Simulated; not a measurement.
Reaction (substitution at a C–B bond): `C=C([SiH3])BC` + `NBF` → `C=C([SiH3])NBF` + `BC`

Computed with an electronic-structure code on PBE0-D4/def2-TZVP structures; ΔE is electronic, products minus reactants. CBS: MP2 limit from def2 TZ/QZ plus the TZ coupled-cluster correction, frozen cores. This one scheme is used for every species. One conformer a species, not always the lowest.

```csv
level,ΔE (kJ/mol)
HF/def2-QZVPP,74.5
CCSD/CBS(def2),76.1
```

Task: What does CCSD(T)/CBS give? (Estimate.)

Result: The calculation gave: +76.0 kJ/mol. The listed levels differ from it by -1.5, 0.1 kJ/mol.

Largest T1 diagnostic among the species: 0.013.

CCSD(T)/CBS has its own doubt, a few kJ/mol and more with outer-core shells, so smaller differences from it don't rank the levels.

Wall-clock times of runs on species here: CCSD(T)/def2-QZVPP single point (2 runs), 6.5 s to 2.8 min each. They ran on 2 threads (processor not recorded), plus one NVIDIA H100 GPU for one of the runs. Some shared GPUs; development build.
